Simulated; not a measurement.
Reaction (redistribution): `[SiH3][O][Zn][Cl]` + `O[Si]F` → `[F][Zn][Cl]` + `O[Si]O[SiH3]`

Program: an electronic-structure code. Geometries: PBE0-D4/def2-TZVP. ΔE: electronic, gas phase. CCSD(T)/CBS adds triple-zeta CCSD(T) − MP2 to the extrapolated MP2 energy (def2 sets, frozen cores). This one scheme is used for every species. Scalar relativity is left out up to krypton. One conformer a species, not always the lowest.

`[SiH3][O][Zn][Cl]`:

Cartesian coordinates in Å:
```
Si -0.979 -0.558 0.453
O -0.112 0.604 -0.284
Zn 1.501 1.060 -0.797
Cl 3.379 1.676 -1.438
H -0.505 -0.785 1.848
H -0.879 -1.854 -0.277
H -2.406 -0.143 0.496
```

`O[Si]F`:

Cartesian coordinates in Å:
```
O -0.432 -0.566 0.682
Si -0.170 -0.456 -0.931
F 0.688 0.914 -1.028
H -0.086 0.108 1.277
```

`[F][Zn][Cl]`:

```xyz
3

F    -0.063    1.323   -1.293
Zn   -0.004    0.079   -0.078
Cl    0.067   -1.402    1.370
```

`O[Si]O[SiH3]`:

```xyz
8

O     1.250    2.453   -0.407
Si   -0.217    1.737   -0.597
O     0.095    0.211   -0.035
Si   -0.619   -1.252    0.213
H     1.970    1.929   -0.042
H     0.098   -2.276   -0.586
H    -2.047   -1.211   -0.199
H    -0.529   -1.591    1.654
```

```json
{"species": "`[SiH3][O][Zn][Cl]`", "CCSD(T)/def2-SVP energy (Eh)": "-2603.16457"}
{"species": "`O[Si]F`", "CCSD(T)/def2-SVP energy (Eh)": "-464.13249"}
{"species": "`[F][Zn][Cl]`", "CCSD(T)/def2-SVP energy (Eh)": "-2336.97274"}
{"species": "`O[Si]O[SiH3]`", "CCSD(T)/def2-SVP energy (Eh)": "-730.31545"}
```

Work out ΔE.

ΔE = (-2336.97274) + (-730.31545) − (-2603.16457) − (-464.13249) = 0.00887 Eh = +0.24 eV. CCSD(T)/CBS gives +0.18 eV.

What do rigid-rotor, harmonic-oscillator terms from PBE0-D4/def2-TZVP frequencies (298.15 K, 1 bar) make of the CCSD(T)/CBS value? (An estimate is asked.)

The calculation gave: ΔZPE = +0.01 eV, ΔH = +0.20 eV, ΔS = -21 J/(mol·K), ΔG = +0.26 eV. Modes under 50 cm⁻¹ make the entropy rough.

Largest T1 diagnostic among the species: 0.016.

In def2-TZVPP, CCSD(T) changes the Hartree–Fock value by +0.04 eV (the triples alone add +0.00 eV) and MP2 by +0.06 eV. Leaving LDA and LC-ωPBE aside and taking each functional with its dispersion term where it has one, the values, not all of them listed here, spread over 0.09 eV, from revPBE-D4 to B2PLYP. LDA lies +0.04 eV from PBE without D4.

Wall times of runs on species here (3 to 8 atoms): revPBE-D4/def2-TZVPP single point (4 runs), 0.75 to 2.1 s each on 2 to 4 threads; PBE-D4/def2-TZVPP single point (4 runs), 0.85 to 2.6 s each on 2 to 4 threads; CCSD(T)/def2-SVP single point (2 runs), 0.71 to 3.1 s each on 2 threads; PBE0-D4/def2-TZVPP single point (4 runs), 0.9 to 3.2 s each on 2 to 4 threads; PBE0-D4/def2-TZVP relaxation (4 runs), 4.8 to 56 s each on 2 to 4 threads; PBE0-D4/def2-TZVP vibrational analysis (4 runs), 14 to 87 s each on 2 to 4 threads. They ran on AMD EPYC 7R13 or Arm Neoverse V1 (where recorded). Some hosts were shared, so the times are rough. The program was a development build.
